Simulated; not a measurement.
Gas-phase electronic energies from the program, PBE0-D4/def2-TZVP geometries. CCSD(T)/CBS is the MP2 limit (def2-TZVPP, def2-QZVPP) plus CCSD(T) − MP2 in def2-TZVPP, frozen cores. Functionals use def2-TZVPP. B3LYP here is the variant with VWN-RPA as its local correlation; programs differ in this. For Ga, Ge outer-core shells are correlated without core-valence functions, which leaves a few kJ/mol of doubt a bond. Scalar relativity is left out up to krypton. Each species was taken in one conformer, which may not be the lowest.

`[CH2]1[S][GaH]1` + `O[SiH2][S][GeH3]` → `O[SiH2][Ga]1[CH2][S]1` + `[SH][GeH3]`  (redistribution)

`[CH2]1[S][GaH]1`:

Cartesian coordinates in Å:
```
C -0.291 0.759 0.148
S 1.342 0.527 -0.764
Ga 0.127 -1.115 -0.049
H -1.059 1.220 -0.466
H -0.174 1.251 1.109
H 0.055 -2.642 0.022
```

`O[SiH2][S][GeH3]`:

Z-matrix (Å, degrees):
```
Si
S 1 2.132
O 1 1.641 2 113.3
H 1 1.477 2 108.3 3 -116.5
H 1 1.489 2 107.5 3 123.0
Ge 2 2.227 1 98.1 3 -95.4
H 3 0.958 1 117.8 2 50.3
H 6 1.539 2 109.6 1 48.8
H 6 1.533 2 105.9 1 167.9
H 6 1.535 2 110.1 1 -72.0
```

`O[SiH2][Ga]1[CH2][S]1`:

Z-matrix (Å, degrees):
```
Si
Ga 1 2.382
O 1 1.648 2 113.1
H 1 1.480 2 109.4 3 -117.5
H 1 1.489 2 106.6 3 123.7
S 2 2.179 1 140.9 3 165.3
C 2 1.949 1 165.7 3 -19.9
H 3 0.958 1 118.4 2 57.9
H 7 1.086 2 119.9 1 78.0
H 7 1.086 2 120.0 1 -69.9
```

`[SH][GeH3]`:

Cartesian coordinates in Å:
```
S -0.041 1.412 -0.985
Ge 0.189 -0.277 0.444
H -0.916 0.767 -1.773
H 0.737 -1.518 -0.278
H -1.159 -0.610 1.103
H 1.191 0.226 1.489
```

(1) Is it downhill or uphill in electronic energy at CCSD(T)/CBS, and by how much? (An estimate is asked.)

(2) What do these levels give: PBE-D4, r2SCAN-D4, PBE0-D4, B3LYP-D4, ωB97M-V, PBE, B3LYP, MP2/def2-TZVPP, CCSD/def2-TZVPP, MP2/def2-QZVPP, MP2/CBS(def2), CCSD/CBS(def2)? (Best estimate.)

Largest T1 diagnostic among the species: 0.015.

Answers

(1) Computed: Uphill: ΔE = +11.0 kcal/mol.

(2) The calculation gave: PBE-D4 9.1, r2SCAN-D4 11.0, PBE0-D4 10.6, B3LYP-D4 10.2, ωB97M-V 12.5, PBE 8.3, B3LYP 8.8, MP2/def2-TZVPP 13.1, CCSD/def2-TZVPP 11.2, MP2/def2-QZVPP 13.0, MP2/CBS(def2) 12.9, CCSD/CBS(def2) 11.0 kcal/mol.

The D4 term adds +1.3 kcal/mol with B3LYP and +0.7 kcal/mol with PBE0; it sums over pairs of atoms, weighted by their polarisabilities, and B3LYP, whose exchange is more repulsive, gets the larger term. From PBE to PBE0 (25 % exact exchange), in def2-TZVPP and without D4, ΔE moves by +1.6 kcal/mol.

Wall times of runs on species here (6 to 10 atoms): PBE-D4/def2-TZVPP single point (4 runs), 1 to 3.2 s each; B3LYP-D4/def2-TZVPP single point (4 runs), 1.9 to 9 s each; B97M-V/def2-TZVPP single point (3 runs), 4 to 12 s each; wB97M-V/def2-TZVPP single point (4 runs), 4.1 to 16 s each; PBE0-D4/def2-TZVP relaxation (4 runs), 8.5 to 42 s each; PBE0-D4/def2-TZVP vibrational analysis (3 runs), 33 s to 3.5 min each. They ran on 2 to 4 threads of AMD EPYC 9R45 or Arm Neoverse V2 (where recorded). Some hosts were shared with other jobs. The program was a development build.
